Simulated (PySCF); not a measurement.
The vertical singlet excitations below were computed for one of the candidates. Level of theory: TDDFT CAM-B3LYP/def2-SVPD, vertical, gas phase, core orbitals frozen in the response in PySCF. Geometries: GFN2-xTB, one conformer each.

```
state  λ (nm)       f
   S1   391.6  0.0010
   S2   203.5   0.019
   S3   194.3   0.019
   S4   178.2   0.011
   S5   177.3  0.0060
   S6   173.2  0.0039
   S7   163.2  0.0062
   S8   160.5   0.111
```

Question: Which candidate is it? All have the formula C4H9FO2Si.
A. `CC(C)OC(=O)[SiH2]F`
B. `CO[Si@@H](C=O)[C@@H](C)F`
C. `CCCOC(=O)[SiH2]F`
D. `F[C@@H]1CC[C@H](O[SiH3])O1`

Answer: B. Its S1, at 3.17 eV, is the lowest among the candidates; the nearest of the others has S1 at 4.81 eV. S1 is HOMO→LUMO (94%). Löwdin shares by element: HOMO oxygen 47% or more, carbon 21% or more, silicon 11%, hydrogen 10% or more; LUMO carbon 40% or more, oxygen 33% or more, silicon 12%, hydrogen 6% or more. At the same level the other candidates give, for their lowest levels:
- `CC(C)OC(=O)[SiH2]F`: 252 nm (f 0.004); 175 nm (f 0.023); 169 nm (f 0.053); 165 nm (f 0.001); 161 nm (f 0.039); T1 4.28 eV; HOMO -9.34, LUMO 0.01 eV
- `F[C@@H]1CC[C@H](O[SiH3])O1`: 163 nm (f 0.006); 153 nm (f 0.013); 148 nm (f 0.060); 144 nm (f 0.004); 141 nm (f 0.033); T1 7.24 eV; HOMO -9.80, LUMO 1.11 eV
- `CCCOC(=O)[SiH2]F`: 258 nm (f 0.003); 175 nm (f 0.068); 172 nm (f 0.004); 164 nm (f 0.006); 160 nm (f 0.005); T1 4.17 eV; HOMO -9.40, LUMO -0.23 eV

Shape of the structure used: `[CH3:1][O:2][Si@@H:3]([CH:4]=[O:5])[C@@H:6]([CH3:7])[F:8]`: C1–O2–Si3–C4 -176°, O2–Si3–C4–O5 179°, O2–Si3–C6–C7 -60°.
Triplets come from the Tamm–Dancoff approximation.

Without π bonds the low states are Rydberg-like; a valence basis with one diffuse set may place them up to an eV too high.

Timing: 4 timed runs behind this (TDDFT CAM-B3LYP/def2-SVPD; inputs of 17 atoms) took 89 s to 3.7 min of wall time each, on one thread of Arm Neoverse V1 or Intel Xeon at 2.5 GHz. The hosts were shared with other jobs.
